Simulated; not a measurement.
Problem. Predict a relaxed structure of [closo-1-CB4 (H on C)]- (CH5B4⁻), charge -1, singlet, at PBE-D4/def2-SVPD.

Solution. 
Cartesian coordinates in Å:
```
B -0.9526 0.0560 -0.4477
B 0.1510 0.3901 0.9677
C 0.2522 1.0537 -0.4453
B -0.2781 -1.1622 0.4912
B 0.8117 -0.4042 -0.5376
H -2.0352 0.1843 -0.9907
H 0.3402 0.9034 2.0558
H 0.4877 2.0377 -0.8611
H -0.5391 -2.2528 0.9520
H 1.7623 -0.8062 -1.1842
```
Point group C3v (tolerance 0.1 Å). This is one stationary point.

Time and hardware: the PBE-D4/def2-SVPD relaxation behind this (10 atoms in its input) took 4.5 s on 4 threads of Arm Neoverse V1. The host was shared with other jobs. The program was a development build.
